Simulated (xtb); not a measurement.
BF, charge -1, doublet, geometry from GFN2-xTB (the spin is typed, not shown lowest).

xtb was given this input:
```
$ xtb mol.xyz --gfn 1 --chrg -1 --uhf 1 --json

# file mol.xyz
2

B     -0.00000000    -0.00000000    -1.05967647
F      0.00000000     0.00000000     0.58870915
```

### Question
Predict the partial charges in atom order from GFN1-xTB (xtb 6.7.1).

### Answer
B1 -0.54, F2 -0.46

### Question
Give the total energy at the level GFN1-xTB.

### Answer
-179.6093 eV
